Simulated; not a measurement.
Here is a job for the program.
Input:
```yaml
crystal:
  periodic: [false, false, false]
  atoms:
    - {symbol: Si, position_ang: [0.24470920, 0.27168732, 0.12676686]}
    - {symbol: Cl, position_ang: [-1.09335905, -1.23658447, -0.34820121]}
    - {symbol: Cl, position_ang: [-1.27515476, 1.96775416, 0.22818236]}
    - {symbol: Cl, position_ang: [2.14529555, -0.97049972, -0.07733403]}
    - {symbol: H, position_ang: [0.36878146, 0.26498816, 1.58026276]}
basis:
  gaussian:
    orbitals: pc-1.json
hamiltonian:
  xc: r2scan
total_charge: -1
magnetization: {spin_polarized: true, initial_magnetization: 1}
```
The basis file holds pc-1 in the JSON format of the Basis Set Exchange.

Problem. What does this run give for the number of basis functions, <S^2>, total energy?

Solution. 
```
Quantity                          Result
-------------------------  -------------
number of basis functions             77
<S^2>                              0.753
total energy               -1670.7432 Eh
```

A gas-phase anion may not be bound at this level; its values then depend on the basis.
